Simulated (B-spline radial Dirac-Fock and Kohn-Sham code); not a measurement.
**Kohn-Sham estimates against Dirac-Fock for the levels of Cm³⁺**

System: the Cm³⁺ ion, [Rn] 5f5 7s2 (not the ground configuration).

The density-functional columns are spherical, spin-unpolarised Dirac-Kohn-Sham results without Breit or QED terms: −ε is minus the orbital energy of the initial state and ΔSCF the difference of two total energies. The reference in the last column comes from ΔSCF Dirac-Fock with Breit, self-energy and vacuum polarisation, finite nucleus, configuration average. All numbers are from a radial B-spline solver, in eV; a selection of levels is shown. For the 1s level of heavy atoms much of the gap between ΔSCF and the reference is the Breit and QED part, -855.9 eV here; for other levels the error of the functional can be larger.

```tsv
level	PBE −ε	PBE ΔSCF	Dirac-Fock
K (1s)	128401.0	129232.9	128280.9
L1 (2s)	24412.4	24573.5	24584.2
L2 (2p1/2)	23606.6	23819.5	23704.2
L3 (2p3/2)	18867.8	19028.1	19022.1
M1 (3s)	6279.8	6329.3	6398.7
M2 (3p1/2)	5905.5	5959.6	5999.9
M3 (3p3/2)	4801.4	4847.0	4900.0
M4 (3d3/2)	4206.2	4261.5	4280.1
M5 (3d5/2)	3987.7	4040.2	4065.1
N1 (4s)	1671.9	1694.5	1744.6
N2 (4p1/2)	1499.6	1522.5	1561.8
N3 (4p3/2)	1205.6	1226.0	1266.3
N4 (4d3/2)	931.1	951.8	977.1
N5 (4d5/2)	877.8	897.9	923.6
N6 (4f5/2)	516.4	537.6	541.0
N7 (4f7/2)	502.0	523.0	527.0
O1 (5s)	411.5	423.5	441.7
O2 (5p1/2)	342.1	353.8	366.2
O3 (5p3/2)	268.6	279.4	293.3
O4 (5d3/2)	166.1	176.3	179.4
O5 (5d5/2)	155.0	165.0	168.3
O6,7 (5f)	43.09	51.20	48.97
P1 (6s)	90.74	98.01	101.4
P2 (6p1/2)	69.07	75.89	75.13
P3 (6p3/2)	55.38	61.58	60.87
Q1 (7s)	27.02	30.72	28.72
```

Values without a named source are computed, but for edge energies of neutral atoms, which are taken from tables.
